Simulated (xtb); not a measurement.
acetic acid (C₂H₄O₂), singlet, at a GFN2-xTB geometry; GFN2-xTB in xtb.

Starting point, a job that works:

Input for xtb:
```
$ xtb mol.xyz --gfn 2 --chrg 0 --uhf 0 --json

# file mol.xyz
8

C     -0.00315599     0.15499744     0.00211695
O      0.17039265     1.34242476     0.01690963
O     -1.22753391    -0.39207402     0.00355055
H     -1.90744240     0.29943580     0.01779441
C      1.07040744    -0.89412184    -0.01979608
H      2.04770176    -0.42261924    -0.02046975
H      0.96302272    -1.53432562     0.85236222
H      0.95033928    -1.51055050    -0.90729357
```

It converges to -14.45994 Eh.

Edit:
```diff
-$ xtb mol.xyz --gfn 2 --chrg 0 --uhf 0 --json
+$ xtb mol.xyz --gfn 2 --json
+# file .CHRG
+1
+
```

### Question
Predict the outcome of the edited job.

### Answer
A .CHRG file left from another job sets the charge, as no --chrg was typed. The run ends without an error, but with the wrong result: -13.88163 Eh against -14.45994 Eh for the correct input (362.9 kcal/mol). Signs: gap 5.48 eV in place of 5.21 eV; gradient norm 0.082 Eh/bohr in place of 0.000 Eh/bohr.

Edit:
```diff
-$ xtb mol.xyz --gfn 2 --chrg 0 --uhf 0 --json
+$ xtb mol.xyz --gfn 3 --chrg 0 --uhf 0 --json
```

### Question
What does the program do after this edit?

### Answer
--gfn 3 names no method. The program accepts it and gives the same energy as the correct input, -14.45994 Eh, so here the slip does no harm.

Edit:
```diff
 # file mol.xyz
-8
+7
-H      0.96302272    -1.53432562     0.85236222
```

### Question
Predict the outcome of the edited job.

### Answer
The line of atom 7 (H) was lost. The run ends without an error, but with the wrong result: -13.85041 Eh against -14.45994 Eh for the correct input (382.5 kcal/mol). Signs: gap 4.48 eV in place of 5.21 eV; gradient norm 0.068 Eh/bohr in place of 0.000 Eh/bohr.

Edit:
```diff
-$ xtb mol.xyz --gfn 2 --chrg 0 --uhf 0 --json
+$ xtb mol.xyz --gfn 2 --chrg 0 --uhf 1 --json
```

### Question
Predict the outcome of the edited job.

### Answer
--uhf was given the multiplicity, not the number of unpaired electrons. The program accepts it and gives the same energy as the correct input, -14.45994 Eh, so here the slip does no harm.
